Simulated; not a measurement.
Results of a calculation; reference values are marked as such.
Correlation energies from several functionals, in hartree. Species: Rf4+ [Rn] 5f14; C2+ [He] 2s2. Level of theory: non-relativistic Kohn-Sham, PBE, spin-polarised, spherical densities, point nucleus (a radial shooting solver on a logarithmic mesh with Libxc functionals). Every spin shell is full or empty, so the densities are truly spherical. Functionals are evaluated on that one density, not self-consistently.

| functional | Rf4+ | C2+ |
|---|---|---|
| PW92 | -11.044 | -0.27400 |
| Wigner | -5.4703 | -0.19954 |
| Chachiyo | -10.936 | -0.26815 |
| PBE | -6.6535 | -0.095957 |
| PBEsol | -7.3985 | -0.11808 |
| LYP | -5.6493 | -0.11461 |
| PW91 | -7.1181 | -0.10874 |
| AM05 | -10.471 | -0.24033 |
| OP (B88) | -5.5863 | -0.12166 |
| SCAN | -6.7086 | -0.096257 |
| r2SCAN | -6.7079 | -0.096550 |
| B95 | -8.3555 | -0.11658 |

Time and hardware: of two timed runs behind this, the shorter needed 0.13 s of wall time and the longer 0.47 s, on one thread (processor not recorded).
